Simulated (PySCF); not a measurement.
Telling isomers of C$_{7}$H$_{9}$O$_{3}$P apart by NMR

Level of theory: GIAO PBE0/pcSseg-1 shieldings, coordinates at the GFN2-xTB level, in PySCF (one averaged value for each set of equivalent atoms, one computed conformer, non-relativistic, in vacuum).

Chemical shifts δ = σref − σ; ¹H and ¹³C against TMS, all at this level. Splittings of carbon signals by F and P are missing where no couplings were computed. Where no couplings were computed, multiplicities follow the n + 1 count of equivalent neighbours, and m marks all less simple cases (inequivalent or close neighbours, rings, F or P nearby). Shifts are as computed. Against solution values, carbons near 30 ppm lie about +3 ppm off and those near 130 ppm about +5 ppm. Of 1211 compounds with measured shifts, 218 miss one by over three times the rms of a fit or turn the order of signals round; such compounds aren't used in these exercises. OH and NH positions are gas-phase values without hydrogen bonding to other molecules.

(1) Tabulate the signals of `Cc1ccccc1P(=O)(O)O`, `C=C(C)[P@@](=O)(O)c1ccoc1`, `Cc1ccc(P(=O)(O)O)cc1`, `COC(=O)c1oc(C)c(C)p1` and their relative energies.

(2) What is the quickest way to tell Cc1ccc(P(=O)(O)O)cc1 from COC(=O)c1oc(C)c(C)p1?

(3) What is the quickest way to tell C=C(C)[P@@](=O)(O)c1ccoc1 from COC(=O)c1oc(C)c(C)p1?

(4) What is the quickest way to tell Cc1ccccc1P(=O)(O)O from COC(=O)c1oc(C)c(C)p1?

## Answers

(1) 
| SMILES | carbon types | δC | δH | E rel. (kcal/mol) |
| --- | --- | --- | --- | --- |
| Cc1ccccc1P(=O)(O)O | 2×C 4×CH 1×CH3 | 146.8, 138.5, 136.9, 134.8, 134.4, 130.0, 24.5 | 8.12 (m, 1H), 7.73 (m, 1H), 7.57 (m, 1H), 7.54 (m, 1H), 3.42 (br s, 2H), 2.87 (s, 3H) | 1.5 |
| C=C(C)[P@@](=O)(O)c1ccoc1 | 2×C 3×CH 1×CH2 1×CH3 | 154.2, 150.5, 148.0, 132.6, 126.6, 118.5, 20.4 | 7.85 (m, 1H), 7.56 (m, 1H), 6.87 (m, 1H), 6.34 (m, 1H), 6.01 (m, 1H), 2.78 (br s, 1H), 2.16 (m, 3H) | 51.6 |
| Cc1ccc(P(=O)(O)O)cc1 | 2×C 4×CH 1×CH3 | 148.6, 136.4, 133.7, 132.2, 24.3 | 8.02 (m, 2H), 7.57 (m, 2H), 3.25 (br s, 2H), 2.55 (s, 3H) | 0.0 |
| COC(=O)c1oc(C)c(C)p1 | 4×C 3×CH3 | 185.9, 166.8, 164.6, 147.0, 50.5, 16.0, 15.0 | 4.13 (s, 3H), 2.58 (s, 3H), 2.38 (m, 3H) | 58.7 |

Energies are electronic energies at PBE0/pcSseg-1 on these geometries, without zero-point or thermal terms, each for the one conformer computed, which needn't be the lowest.

(2) Count the carbon signals: 5 against 7. The first has an aromatic CH at 136.4 ppm, the second a substituted aromatic carbon next to the ring oxygen (C) at 185.9 ppm. Their most deshielded carbons lie at 148.6 and 185.9 ppm. In the proton spectra the most deshielded non-exchanging signals are 8.02 (m, 2H) and 4.13 (s, 3H).

(3) Both give the same number of carbon signals, but DEPT or the intensities differ. The first has an aromatic CH next to the ring oxygen at 154.2 ppm, the second a substituted aromatic carbon next to the ring oxygen (C) at 185.9 ppm. In the proton spectra the most deshielded non-exchanging signals are 7.85 (m, 1H) and 4.13 (s, 3H).

(4) Both give the same number of carbon signals, but DEPT or the intensities differ. The first has an aromatic CH at 138.5 ppm, the second a substituted aromatic carbon next to the ring oxygen (C) at 185.9 ppm. Their most deshielded carbons lie at 146.8 and 185.9 ppm. In the proton spectra the most deshielded non-exchanging signals are 8.12 (m, 1H) and 4.13 (s, 3H).

Timing: 4 timed runs behind this (PBE0/pcSseg-1 NMR shielding; inputs of 20 atoms) needed 42 s to 3 min of wall time each, on one thread of AMD EPYC 9R45 or Intel Xeon Platinum 8488C (where recorded). Some hosts were shared with other jobs, which can slow a run.
